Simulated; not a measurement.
`[AlH2][O][SnH2][SiH3]` + `CCBS` → `[SiH3]CBS` + `[CH3][SnH2][O][AlH2]`  (redistribution)

Isolated molecules relaxed with PBE0-D4/def2-TZVP; ΔE leaves out vibrations. CCSD(T)/CBS is the MP2 limit (def2-TZVPP, def2-QZVPP) plus CCSD(T) − MP2 in def2-TZVPP, frozen cores. This one scheme is used for every species. Functionals use def2-TZVPP. Elements past krypton have def2 core potentials. For Sn outer-core shells are correlated without core-valence functions, which leaves a few kJ/mol of doubt a bond. One conformer a species, not always the lowest.

```
             level  ΔE (kJ/mol)
           PBE0-D4        -15.5
           ωB97X-V        -21.0
           ωB97M-V        -25.4
              PBE0        -14.5
SCS-MP2/def2-TZVPP        -30.4
     HF/def2-QZVPP        -21.4
SCS-MP2/def2-QZVPP        -30.2
      HF/CBS(def2)        -21.5
```

Q: What does CCSD(T)/CBS give? (An estimate is asked.)

A: Computed: -25.7 kJ/mol. The listed levels differ from it by 10.2, 4.7, 0.3, 11.2, -4.7, 4.3, -4.5, 4.2 kJ/mol.

Largest T1 diagnostic among the species: 0.014.

In def2-TZVPP, CCSD(T) changes the Hartree–Fock value by −5.8 kJ/mol (the triples alone add −1.1 kJ/mol) and MP2 changes it by −12.7 kJ/mol.

CCSD(T)/CBS has its own doubt, a few kJ/mol and more with outer-core shells, so smaller differences from it don't rank the levels.

Wall-clock times of runs on species here (11 atoms): PBE0-D4/def2-TZVPP single point (4 runs), 2.9 to 6.5 s each on 2 to 4 threads; CCSD(T)/def2-TZVPP single point (4 runs), 2.9 s to 7.6 min each on 2 to 4 threads, plus one NVIDIA H100 GPU for one of the runs. They ran on Arm Neoverse N1 or Arm Neoverse V1 (where recorded). Some hosts and some GPUs were shared with other jobs. The program was a development build.
